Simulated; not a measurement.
Reactions of BFH₇NSi₂, SMILES `B[SiH2]N[SiH2]F`.

Isolated molecules relaxed with PBE0-D4/def2-TZVP; ΔE leaves out vibrations. CCSD(T)/CBS adds triple-zeta CCSD(T) − MP2 to the extrapolated MP2 energy (def2 sets, frozen cores). This one scheme is used for every species. Functionals use def2-TZVPP. For Br, Ge outer-core shells are correlated without core-valence functions, which leaves a few kJ/mol of doubt a bond. Scalar relativity is left out up to krypton. One conformer a species, not always the lowest.

```
                                                               reaction  PBE0-D4 (eV)  HF/CBS(def2) (eV)  B2PLYP (eV)  MP2/CBS(def2) (eV)  CCSD(T)/CBS(def2) (eV)
  `B[SiH2]N[SiH2]F` + `CB([SiH3])S` → `BB([SiH3])S` + `C[SiH2]N[SiH2]F`         -0.32              -0.52        -0.39               -0.36                   -0.34
                             `B[SiH2]N[SiH2]F` → `BN[SiH2]F` + `[SiH2]`          1.45               0.96         1.17                1.47                    1.31
                      `B[SiH2]N[SiH2]F` + CH₄ → `C[SiH2]N[SiH2]F` + BH₃         -0.14              -0.51        -0.27               -0.31                   -0.25
  `B[SiH2]N[SiH2]F` + `CC(F)[SiH3]` → `CC(F)[SiH2]F` + `B[SiH2]N[SiH3]`          0.23              -0.03         0.17                0.22                    0.21
                  `B[SiH2]N[SiH2]F` + `SBS` → `BSBS` + `F[SiH2]N[SiH3]`         -1.06              -1.31        -1.18               -1.22                   -1.14
                     `B[SiH2]N[SiH2]F` + HBr → `B[SiH2]Br` + `N[SiH2]F`         -0.51              -0.75        -0.55               -0.54                   -0.51
                    `B[SiH2]N[SiH2]F` + `BN` → `BN[SiH2]F` + `B[SiH2]N`          0.24              -0.07         0.16                0.20                    0.18
`B[SiH2]N[SiH2]F` + `BN([SiH3])CC` → `F[SiH2]N[SiH2][SiH3]` + `BN(B)CC`         -1.02              -1.12        -1.02               -0.95                   -0.96
                `B[SiH2]N[SiH2]F` + SiH₄ → `F[SiH2]N[SiH2][SiH3]` + BH₃         -0.20              -0.38        -0.22               -0.22                   -0.21
 `B[SiH2]N[SiH2]F` + `C[NH][GeH3]` → `B[N](C)[GeH3]` + `F[SiH2]N[SiH3]`         -1.86              -2.07        -2.02               -2.03                   -1.96
```

Largest T1 diagnostic: 0.016, for `BB([SiH3])S`.

Wall-clock times of runs on species here (2 to 15 atoms): PBE0-D4/def2-TZVPP single point (25 runs), 0.25 to 7 s each on 2 to 4 threads; PBE0-D4/def2-TZVP relaxation (25 runs), 0.85 to 95 s each on 2 to 4 threads, plus one NVIDIA H100 GPU for 2 of the runs; CCSD(T)/def2-TZVPP single point (25 runs), 0.35 s to 24 min each on 2 to 4 threads, plus one NVIDIA H100 GPU for 2 of the runs; PBE0-D4/def2-TZVP vibrational analysis (22 runs), 0.9 s to 7.2 min each on 2 to 4 threads, plus one NVIDIA H100 GPU for 2 of the runs. They ran on various AMD EPYC, Arm Neoverse and Intel Xeon processors (where recorded). Some hosts and some GPUs were shared with other jobs. The program was a development build.
